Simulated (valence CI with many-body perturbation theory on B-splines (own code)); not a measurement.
The numbers below are computed, except where a source is named.
Ac56+: what the settings do

Level of theory: valence CI with perturbative core correlation (CI+MBPT): five valence electrons over a frozen Dirac-Fock core [Ar] 3d10, radial functions for each j: 6 s, 6 p, 5 d, 3 f, 1 g, with the one-electron correlation potential Σ1 (screened to all orders), the two-electron term Σ2, the three-electron term Σ3, Breit, model QED; selected single and double excitations, second order for the rest, scaled by the run's own slope (own B-spline code, finite nucleus).

No measured spectrum was set against this ion. As an estimate, large intervals hold to a few tenths of a per cent, small ones and those within an open d or f shell to about a per cent. Among the levels kept, up to 390 cm⁻¹ of a level comes from second order outside the variational space, and about a tenth of that is noise between levels of different J, which matters for small intervals.

The reference run has the lowest level (4s^2 4p1/2^2 4p3/2) J=3/2 and an ionisation energy of 3481.57 eV. Its largest variational space holds 10000 state functions.

Levels are named by their leading jj configuration (3d3/2^4 stands for four electrons in 3d with j = 3/2), which in mixed levels can hold well under half, so a name can repeat and another be missing. Letters in brackets count levels of one name in rising energy.

Changed runs:
A. highest l in the core sums 6 → 7
B. correlating orbitals by l 3 3 3 2 1 → 4 5 5 4 0
C. natural orbitals for correlation on → off
D. start configuration 4s2 4p3 → 4s2 4p4 (bad on purpose)

Excitation energies of the reference run in cm⁻¹, and shifts in cm⁻¹:

```csv
Level,Reference,A,B,C
(4s^2 4p1/2^2 4d3/2) J=3/2,1684300,+15,+701,+177
(4s^2 4p1/2 4p3/2^2) J=3/2,2015780,-10,-198,-453
(4s^2 4p1/2 4p3/2^2) J=5/2,2072090,-10,+122,-144
(4s^2 4p1/2 4p3/2^2) J=1/2,2144870,-10,+210,+138
(4s^2 4p1/2^2 4d5/2) J=5/2,2190820,+7.7,+850,+200
(4s 4p1/2^2 4p3/2^2) J=5/2,3144880,+3.8,-105,-556
(4s 4p1/2^2 4p3/2^2) J=1/2,3305590,+4.1,+156,-41
(4s 4p1/2^2 4p3/2^2) J=3/2,3321470,+4.1,+148,-146
(4s^2 4p1/2 4p3/2 4d3/2) J=5/2 [a],3689090,+4.3,+333,-332
(4s^2 4p1/2 4p3/2 4d3/2) J=3/2 [a],3697410,+4.2,+301,-429
(4s^2 4p1/2 4p3/2 4d3/2) J=1/2 [a],3698020,+4.3,+251,-483
(4s^2 4p1/2 4p3/2 4d3/2) J=7/2,3748130,+4.4,+1068,+75
Ionisation energy (eV),3481.57,-0.0076,-0.08,-0.22
```

Run D: It gave no result: the electrons of core and valence do not add up to the charge. The program said: "core and valence hold 34 electrons, the ion has 33".

Time and hardware: 4 of the runs behind this took 25 to 27 s of wall time each, on one thread of Intel Xeon 6975P-C (Granite Rapids). The hosts were shared, so the times are rough.
